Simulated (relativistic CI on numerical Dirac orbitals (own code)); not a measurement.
## Electric-dipole transitions in Bk70+

Method of calculation: Dirac-Coulomb-Breit CI, orbitals from a KLI potential per configuration, model QED (radiative potential, 1s self-energy scaled to tabulated hydrogen-like ionisation energies), unscaled Slater integrals (own radial code, finite nucleus).

Configurations in the expansion (outside the closed core [Ne]): 3s2 3p6 3d9, 3s2 3p5 3d10, 3s 3p6 3d10, 3s2 3p6 3d8 4s, 3s2 3p6 3d8 4p, 3s2 3p4 3d10 4s, 3s2 3p6 3d8 4d, 3s2 3p5 3d9 4s, 3s2 3p6 3d8 4f, 3s2 3p4 3d10 4p, 3s2 3p4 3d10 4d, 3s2 3p5 3d9 4p, 3s2 3p6 3d7 4s2, 3s 3p5 3d10 4s, 3s2 3p6 3d7 4s 4p, 3s2 3p5 3d9 4d, 3s 3p5 3d10 4p, 3s2 3p6 3d8 5s, 3s2 3p5 3d9 4f, 3s2 3p6 3d7 4s 4d, 3s 3p6 3d9 4s, 3s2 3p6 3d7 4p2, 3s 3p5 3d10 4d, 3s2 3p5 3d8 4s2, 3s2 3p6 3d8 5p, 3s2 3p6 3d7 4p 4d, 3p6 3d10 4s, 3s2 3p6 3d8 5d, 3s 3p6 3d9 4p, 3s2 3p5 3d8 4s 4p, 3s2 3p6 3d8 5f, 3s2 3p6 3d8 5g, 3s2 3p6 3d7 4d2, 3p6 3d10 4p, 3s2 3p5 3d8 4s 4d, 3s2 3p5 3d8 4p2. Levels of other configurations are missing.

| λ vac (nm) | Lower | Upper | A (s⁻¹) | E lower (Ry) | E upper (Ry) |
| --- | --- | --- | --- | --- | --- |
| 0.25849 | 3s2 3p6 3d9 2D_3/2 [2] | 3s2 3p5 3d9 4d 2F°_5/2 [360] | 3.08e+14 | 17.895 | 370.428 |
| 0.27462 | 3s2 3p6 3d9 2D_3/2 [2] | 3s2 3p6 3d8 4f 2F°_5/2 [287] | 7.18e+14 | 17.895 | 349.719 |
| 0.27519 | 3s2 3p6 3d9 2D_5/2 [1] | 3s2 3p6 3d8 4f 2D°_5/2 [231] | 1.18e+15 | 0.000 | 331.136 |
| 0.27528 | 3s2 3p6 3d9 2D_5/2 [1] | 3s2 3p6 3d8 4f 2F°_7/2 [230] | 1.28e+15 | 0.000 | 331.028 |
| 0.27556 | 3s2 3p6 3d9 2D_5/2 [1] | 3s2 3p6 3d8 4f 2P°_3/2 [227] | 1.12e+15 | 0.000 | 330.691 |
| 0.27584 | 3s2 3p6 3d9 2D_3/2 [2] | 3s2 3p6 3d8 4f 2F°_5/2 [280] | 2.95e+14 | 17.895 | 348.255 |
| 0.27585 | 3s2 3p6 3d9 2D_3/2 [2] | 3s2 3p6 3d8 4f 2D°_3/2 [279] | 6.77e+14 | 17.895 | 348.240 |
| 0.27589 | 3s2 3p6 3d9 2D_3/2 [2] | 3s2 3p6 3d8 4f 2F°_5/2 [278] | 3.11e+14 | 17.895 | 348.196 |
| 0.28848 | 3s2 3p6 3d9 2D_3/2 [2] | 3s2 3p6 3d8 4f 2P°_1/2 [247] | 1.29e+15 | 17.895 | 333.783 |
| 0.28851 | 3s2 3p6 3d9 2D_5/2 [1] | 3s2 3p6 3d8 4f 2F°_7/2 [178] | 3.83e+14 | 0.000 | 315.858 |
| 0.28858 | 3s2 3p6 3d9 2D_3/2 [2] | 3s2 3p6 3d8 4f 2D°_3/2 [246] | 1.07e+15 | 17.895 | 333.672 |
| 0.28882 | 3s2 3p6 3d9 2D_3/2 [2] | 3s2 3p6 3d8 4f 2F°_5/2 [245] | 9.42e+14 | 17.895 | 333.406 |
| 0.28928 | 3s2 3p5 3d10 2P°_3/2 [3] | 3s2 3p5 3d9 4f 2D_5/2 [382] | 8.02e+14 | 58.793 | 373.802 |
| 0.28938 | 3s2 3p6 3d9 2D_5/2 [1] | 3s2 3p6 3d8 4f 2F°_7/2 [171] | 5.51e+14 | 0.000 | 314.903 |
| 0.28942 | 3s2 3p6 3d9 2D_5/2 [1] | 3s2 3p6 3d8 4f 2D°_5/2 [170] | 7.93e+14 | 0.000 | 314.865 |
| 0.28966 | 3s2 3p5 3d10 2P°_3/2 [3] | 3s2 3p5 3d9 4f 2P_3/2 [381] | 8.13e+14 | 58.793 | 373.392 |
| 0.29050 | 3s2 3p5 3d10 2P°_3/2 [3] | 3s2 3p5 3d9 4f 2P_1/2 [377] | 7.75e+14 | 58.793 | 372.479 |
| 0.29070 | 3s2 3p6 3d9 2D_5/2 [1] | 3s2 3p6 3d8 4f 2P°_3/2 [165] | 3.56e+14 | 0.000 | 313.468 |
| 1.8699 | 3s2 3p6 3d8 4p 2G°_9/2 [12] | 3s2 3p6 3d8 4d 2H_11/2 [55] | 6.57e+12 | 238.121 | 286.854 |
| 2.0585 | 3s2 3p6 3d8 4s 4F_9/2 [6] | 3s2 3p6 3d8 4p 4G°_11/2 [35] | 5.29e+12 | 226.426 | 270.693 |

Terms are leading LS components. Brackets give the number of a level in order of energy, since labels repeat. The list gives strong lines, with weight on those to low levels, without lines whose two gauges differ by over a factor of 2.5, among the lowest 400 of 5278 levels, so that lines to higher ones, which can be the strongest, are missing. Levels whose partners in the same complex of configurations lie outside the list can be far off, and so can their lines. Rates are taken at the computed energies, electric ones in the length gauge.

At this charge energies of transitions that change n are usually good to better than 1 %, and those within a shell (Δn = 0) to a few per cent.

LS names give the leading component of a level, which can be under half, so a name can repeat, a term be missing and a line seem to break the LS rules.

The run behind this needed 3.5 s of wall time on one thread (processor not recorded).
